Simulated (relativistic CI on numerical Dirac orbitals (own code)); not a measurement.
**Calculated levels, Pa LXXXIV**

These numbers are calculated, not measured: Dirac-Coulomb-Breit CI, separate exchange-only KLI orbitals for each configuration, model QED, unscaled Slater integrals (own radial code, finite nucleus).

CI space (outside the closed core 1s2): 2s2.2p4, 2s.2p5, 2p6, 2s2.2p3.3s, 2s2.2p3.3p, 2p5.3s, 2s2.2p3.3d, 2p5.3p, 2p5.3d, 2s.2p4.3s, 2s.2p4.3p, 2s.2p4.3d, 2s2.2p3.4s, 2s2.2p3.4p, 2s2.2p3.4d, 2s2.2p3.4f, 2s2.2p2.3s2, 2s2.2p2.3s.3p, 2s2.2p3.5s, 2s2.2p2.3s.3d, 2s2.2p3.5p, 2s2.2p2.3p2, 2s2.2p3.5d, 2s2.2p3.5f, 2s2.2p3.5g, 2s.2p4.4s, 2s2.2p2.3p.3d, 2s.2p4.4p, 2s.2p3.3s2, 2s.2p4.4d, 2s2.2p2.3d2, 2s.2p4.4f, 2s.2p3.3s.3p, 2s.2p3.3s.3d, 2s.2p3.3p2, 2s.2p3.3p.3d. Levels of other configurations are missing.

The lowest level is 2s2.2p4 3P_2, with 67 % of that term; Hund's rules for 2s2.2p4 give 3P with J = 2, in agreement.

| No. | Configuration | Term | J | E (eV) | % | Lifetime (s) |
| --- | --- | --- | --- | --- | --- | --- |
| 1 | 2s2.2p4 | 3P | 2 | 0.0 | 67 |  |
| 2 | 2s2.2p4 | 1S | 0 | 84.2 | 66 | 5.75e-03 |
| 3 | 2s2.2p4 | 3P | 1 | 3741.0 | 100 | 1.91e-12 |
| 4 | 2s2.2p4 | 1D | 2 | 3758.3 | 67 | 4.30e-12 |
| 5 | 2s.2p5 | 3P° | 2 | 4315.6 | 100 | 1.21e-14 |
| 6 | 2s.2p5 | 1P° | 1 | 4431.2 | 65 | 4.99e-15 |
| 7 | 2s2.2p4 | 3P | 0 | 7548.3 | 66 | 6.22e-13 |
| 8 | 2s.2p5 | 3P° | 0 | 8077.3 | 100 | 6.05e-15 |
| 9 | 2s.2p5 | 3P° | 1 | 8120.5 | 65 | 5.80e-15 |
| 10 | 2p6 | 1S | 0 | 8796.5 | 99 | 3.00e-15 |
| 11 | 2p3(2P°).3s | 3P° | 2 | 13012.4 | 49 | 2.91e-15 |
| 12 | 2p3(2P°).3s | 1P° | 1 | 13024.6 | 33 | 1.25e-15 |
| 13 | 2p3(2P°).3p | 3P | 1 | 13185.9 | 33 | 1.89e-13 |
| 14 | 2p3(2P°).3p | 3D | 2 | 13186.1 | 26 | 1.18e-13 |
| 15 | 2p3(2P°).3p | 3D | 3 | 14262.9 | 51 | 6.04e-14 |
| 16 | 2p3(4S°).3p | 3P | 1 | 14264.1 | 34 | 6.09e-14 |
| 17 | 2p3(2P°).3p | 3P | 2 | 14303.2 | 46 | 6.24e-14 |
| 18 | 2p3(2D°).3p | 3P | 0 | 14339.4 | 68 | 3.97e-14 |
| 19 | 2p3(2P°).3d | 3D° | 2 | 14417.4 | 33 | 2.53e-15 |
| 20 | 2p3(2P°).3d | 3F° | 3 | 14426.9 | 27 | 7.13e-15 |
| 21 | 2p3(2P°).3d | 3D° | 1 | 14432.9 | 36 | 1.01e-15 |
| 22 | 2p3(2P°).3d | 3P° | 0 | 14441.2 | 66 | 1.11e-13 |
| 23 | 2p3(2P°).3d | 3F° | 4 | 14666.6 | 52 | 1.30e-12 |
| 24 | 2p3(4S°).3d | 3D° | 2 | 14682.3 | 34 | 4.08e-16 |
| 25 | 2p3(2P°).3d | 3D° | 3 | 14701.2 | 49 | 1.81e-16 |
| 26 | 2p3(4S°).3d | 3D° | 1 | 14720.0 | 31 | 2.67e-16 |
| 27 | 2p3(4S°).3s | 5S° | 2 | 16739.2 | 54 | 5.56e-15 |
| 28 | 2p3(4S°).3s | 3S° | 1 | 16755.5 | 56 | 1.22e-15 |
| 29 | 2p3(2D°).3s | 3D° | 3 | 16762.0 | 100 | 4.23e-15 |
| 30 | 2p3(2D°).3s | 1D° | 2 | 16775.0 | 68 | 1.32e-15 |

Energies count from the lowest computed level; ° marks odd parity; lifetimes are radiative, by E1, M1, E2, M2 decay to levels of this space only. Percentages are summed over parent terms; the parents shown are those of the largest component, closed shells are left out there.

The mean weight of the leading LS term, summed over parents, in these 30 levels is 58 %, and that of the leading jj configuration (from the same eigenvectors) 100 %, so jj coupling describes them better and the LS labels are nominal.

At this charge energies of transitions that change n are usually good to better than 1 %, and those within a shell (Δn = 0) to a few per cent.

LS names give the leading component of a level, which can be under half, so a name can repeat, a term be missing and a line seem to break the LS rules.

Cost: the calculation behind this took 4.3 s of wall time on one thread (processor not recorded).
